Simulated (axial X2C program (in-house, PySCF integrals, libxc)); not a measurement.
# Excited states of PdAt⁻ by EOM-EE-CCSD

Calculated with an axial X2C code built on PySCF integrals: two-component X2C with atomic mean-field Coulomb and Gaunt terms, Gaussian nuclei, basis At dyall-acv3z, Pd dyall-acv3z with contracted cores.

R = 2.644 Å (near the PBE0 minimum at charge -1 of the determinant lowest at the starting distance; the state shown can have its own minimum elsewhere).

Vertical excitation energies from the closed-shell determinant state of PdAt⁻:

```tsv
Ω	excitation (eV)	cm⁻¹	hole of the leading pair	particle of the leading pair	weight of the pair (for Ω = 0 its time-reversed partner can hold as much again)	singles weight
0⁻	1.595	12867	72% Pd dσ, 13% At pσ, 8% Pd sσ	60% Pd sσ, 25% Pd pσ	0.47	0.95
1	1.597	12880	72% Pd dσ, 13% At pσ, 8% Pd sσ	60% Pd sσ, 25% Pd pσ	0.91	0.95
2	1.609	12978	73% Pd dπ, 17% At pπ	62% Pd sσ, 24% Pd pσ	0.93	0.94
1	1.688	13615	70% Pd dπ, 17% At pπ, 7% Pd dδ	62% Pd sσ, 24% Pd pσ	0.84	0.94
0⁺	1.876	15134	59% Pd dσ, 22% Pd dπ, 10% At pσ	60% Pd sσ, 28% Pd pσ	0.46	0.94
3	1.893	15266	100% Pd dδ	59% Pd sσ, 25% Pd pσ, 6% At sσ	0.94	0.94
2	1.954	15757	100% Pd dδ	59% Pd sσ, 25% Pd pσ	0.90	0.94
```

This point took 110 s on 1 thread of Arm Neoverse V1, with other jobs on the host.

Reference electrons by ω block (each with its −ω partner): 1/2: 38, 3/2: 20, 5/2: 7, 7/2: 1. 18 electrons of PdAt⁻ correlated (inner shells frozen), 84 natural virtual spinors (a truncated set); levels can be off by some tenths of an eV. Roots sought by Ω: (0: 5, 1: 4, 2: 3, 3: 1); rows need 60 % singles weight and stop where some Ω has no more roots. Missing are any skipped roots, higher Ω and states of a further excitation; these come out far too high here and may in truth be low or lowest. T1 of the reference 0.025 (Lee–Taylor). The highest Hartree–Fock level of the anion lies at -2.41 eV; relaxation, partly offset by correlation, puts the detachment threshold some tenths of an eV to over one eV lower in magnitude, and states above it are held by the basis set and are not bound. Number of frozen shells: At 5 s, 4 p, 3 d, 1 f; Pd 4 s, 3 p, 1 d. Large amplitudes in the reference (orbital relaxation or multireference character) lower the reliability.
